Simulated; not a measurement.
H3NSi, SMILES `N[SiH]` (charge 0, multiplicity 3).

Z-matrix (Å, degrees):
```
N
H 1 1.0079
H 1 1.0079 2 111.57
Si 1 1.7185 2 121.31 3 -153.42
H 4 1.4995 1 116.30 2 -104.57
```
Charge 0, spin multiplicity 3.

### Question
Give the CASSCF energy and the corrected energy for frozen-core SC-NEVPT2@CASSCF(2e,2o)/cc-pVTZ // PBE0-D3(BJ)/def2-TZVP.

### Answer

```yaml
CASSCF energy: -345.1046 Ha
corrected_energy: -345.4065 Ha
```
